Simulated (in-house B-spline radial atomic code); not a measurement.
## Pa IX (Pa8+): [Xe] 4f14 5d10 6s2 6p3

Method: Dirac-Kohn-Sham RPBE, spherical fractional occupations, Fermi nucleus of rms radius 5.69952 fm. Calculated with a radial B-spline atomic code at the basis-set limit.

Effective charges: Z_r = [3n² - l(l+1)]/(2<r>) from the radius, Z_e = n√(-2ε) from the energy, and Slater's rules. Values are occupation-weighted means over j. An effective charge above Z reflects the relativistic contraction of the inner shells.

| shell | electrons | ε (eV) | <r> (bohr) | Z_r | Z_e | Slater |
| --- | --- | --- | --- | --- | --- | --- |
| 1s | 2 | -112740 | 0.01388 | 108.06 | 91.03 | 90.70 |
| 2s | 2 | -21055 | 0.0575 | 104.34 | 78.68 | 86.85 |
| 2p | 6 | -17900 | 0.05333 | 93.75 | 72.54 | 86.85 |
| 3s | 2 | -5373 | 0.1496 | 90.22 | 59.62 | 79.75 |
| 3p | 6 | -4478.4 | 0.1527 | 81.85 | 54.43 | 79.75 |
| 3d | 10 | -3552.5 | 0.1402 | 74.87 | 48.48 | 69.85 |
| 4s | 2 | -1436.3 | 0.3257 | 73.68 | 41.10 | 63.25 |
| 4p | 6 | -1139.2 | 0.3483 | 66.04 | 36.60 | 63.25 |
| 4d | 10 | -796.79 | 0.3642 | 57.66 | 30.61 | 51.85 |
| 4f | 14 | -451.5 | 0.3623 | 49.68 | 23.04 | 40.45 |
| 5s | 2 | -395.7 | 0.6811 | 55.06 | 26.96 | 33.35 |
| 5p | 6 | -302.67 | 0.7597 | 48.04 | 23.58 | 33.35 |
| 5d | 10 | -193.47 | 0.8907 | 38.73 | 18.85 | 19.85 |
| 6s | 2 | -137.46 | 1.403 | 38.49 | 19.07 | 14.30 |
| 6p | 3 | -110.16 | 1.607 | 32.99 | 17.07 | 14.30 |

The least bound orbital is 6p3/2 at -106.3 eV, and it is also the most diffuse (<r> = 1.654 bohr).

Spin-orbit splittings of the orbital energies (j = l + 1/2 above j = l - 1/2 when positive): 2p 3625 eV, 3p 832.7 eV, 3d 170 eV, 4p 216 eV, 4d 39.87 eV, 4f 10.29 eV, 5p 50.76 eV, 5d 7.704 eV, 6p 11.64 eV.

For the 1s electron the small component carries 12.4 % of the norm, the zero-frequency Breit interaction raises the level by 492 eV, self-energy by 335.3 eV, and vacuum polarisation lowers it by 82.32 eV.

Timing: the calculation behind this needed 1.4 s (wall time) on one thread (processor not recorded).
